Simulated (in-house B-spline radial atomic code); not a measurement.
Ionisation energies with and without relativity, with size and susceptibility from the Dirac run. Dirac energy differences include first-order Breit, QED and recoil terms. NIST's values go from ground level to ground level; the uncertainty of those that are theory runs from under 0.1 % in few-electron ions to several per cent in heavy many-electron ones. Computed with a radial B-spline atomic code at the basis-set limit: non-relativistic Hartree-Fock and Dirac-Hartree-Fock, averages of the configuration (point nuclei without relativity, finite nuclei with it).

```json
{"ion": "Al2+", "configuration": "[Ne] 3s1", "configuration after": "[He] 2s2 2p6", "ionisation non-relativistic (eV)": "28.04", "ionisation Dirac Breit and QED (eV)": "28.08", "tabulated value (eV)": "28.44764", "tabulated kind": "measured", "radius at density 0.001 (bohr)": "3.395", "diamagnetic susceptibility (10⁻⁶ cm³/mol)": "-7.3908"}
{"ion": "Sc2+", "configuration": "[Ar] 3d1", "configuration after": "[Ne] 3s2 3p6", "ionisation non-relativistic (eV)": "23.88", "ionisation Dirac Breit and QED (eV)": "23.74", "tabulated value (eV)": "24.75684", "tabulated kind": "measured", "radius at density 0.001 (bohr)": "3.081", "diamagnetic susceptibility (10⁻⁶ cm³/mol)": "-12.843"}
{"ion": "Cr2+", "configuration": "[Ar] 3d4", "configuration after": "[Ar] 3d3", "ionisation non-relativistic (eV)": "28.94", "ionisation Dirac Breit and QED (eV)": "28.75", "tabulated value (eV)": "30.959", "tabulated kind": "measured", "radius at density 0.001 (bohr)": "3.058", "diamagnetic susceptibility (10⁻⁶ cm³/mol)": "-12.988"}
{"ion": "Rb2+", "configuration": "[Ar] 3d10 4s2 4p5", "configuration after": "[Ar] 3d10 4s2 4p4", "ionisation non-relativistic (eV)": "39.04", "ionisation Dirac Breit and QED (eV)": "39.10", "tabulated value (eV)": "39.247", "tabulated kind": "semi-empirical", "radius at density 0.001 (bohr)": "3.411", "diamagnetic susceptibility (10⁻⁶ cm³/mol)": "-20.752"}
{"ion": "Tc2+", "configuration": "[Kr] 4d5", "configuration after": "[Kr] 4d4", "ionisation non-relativistic (eV)": "27.50", "ionisation Dirac Breit and QED (eV)": "27.09", "tabulated value (eV)": "29.55", "tabulated kind": "semi-empirical", "radius at density 0.001 (bohr)": "3.514", "diamagnetic susceptibility (10⁻⁶ cm³/mol)": "-24.587"}
{"ion": "Ce2+", "configuration": "[Xe] 4f2", "configuration after": "[Xe] 4f1", "ionisation non-relativistic (eV)": "20.36", "ionisation Dirac Breit and QED (eV)": "17.23", "tabulated value (eV)": "20.1974", "tabulated kind": "semi-empirical", "radius at density 0.001 (bohr)": "3.665", "diamagnetic susceptibility (10⁻⁶ cm³/mol)": "-34.229"}
{"ion": "Pr2+", "configuration": "[Xe] 4f3", "configuration after": "[Xe] 4f2", "ionisation non-relativistic (eV)": "21.26", "ionisation Dirac Breit and QED (eV)": "18.02", "tabulated value (eV)": "21.6237", "tabulated kind": "measured", "radius at density 0.001 (bohr)": "3.621", "diamagnetic susceptibility (10⁻⁶ cm³/mol)": "-33.67"}
{"ion": "Sm2+", "configuration": "[Xe] 4f6", "configuration after": "[Xe] 4f5", "ionisation non-relativistic (eV)": "23.34", "ionisation Dirac Breit and QED (eV)": "19.68", "tabulated value (eV)": "23.55", "tabulated kind": "semi-empirical", "radius at density 0.001 (bohr)": "3.498", "diamagnetic susceptibility (10⁻⁶ cm³/mol)": "-31.972"}
{"ion": "Dy2+", "configuration": "[Xe] 4f10", "configuration after": "[Xe] 4f9", "ionisation non-relativistic (eV)": "25.11", "ionisation Dirac Breit and QED (eV)": "20.77", "tabulated value (eV)": "22.89", "tabulated kind": "semi-empirical", "radius at density 0.001 (bohr)": "3.359", "diamagnetic susceptibility (10⁻⁶ cm³/mol)": "-29.881"}
{"ion": "Yb2+", "configuration": "[Xe] 4f14", "configuration after": "[Xe] 4f13", "ionisation non-relativistic (eV)": "26.10", "ionisation Dirac Breit and QED (eV)": "20.99", "tabulated value (eV)": "25.053", "tabulated kind": "semi-empirical", "radius at density 0.001 (bohr)": "3.243", "diamagnetic susceptibility (10⁻⁶ cm³/mol)": "-28.037"}
{"ion": "Ac2+", "configuration": "[Rn] 7s1", "configuration after": "[Xe] 4f14 5d10 6s2 6p6", "ionisation non-relativistic (eV)": "15.12", "ionisation Dirac Breit and QED (eV)": "16.60", "tabulated value (eV)": "17.436", "tabulated kind": "semi-empirical", "radius at density 0.001 (bohr)": "4.602", "diamagnetic susceptibility (10⁻⁶ cm³/mol)": "-54.848"}
{"ion": "Rf2+", "configuration": "[Rn] 5f14 7s2", "configuration after": "[Rn] 5f14 7s1", "ionisation non-relativistic (eV)": "18.77", "ionisation Dirac Breit and QED (eV)": "22.14", "tabulated value (eV)": "23.84", "tabulated kind": "tabulated theory", "radius at density 0.001 (bohr)": "4.34", "diamagnetic susceptibility (10⁻⁶ cm³/mol)": "-49.259"}
```

Run times: 48 timed runs behind this needed 0.02 to 3.3 s of wall time each (median 0.43 s), on one thread (processor not recorded).
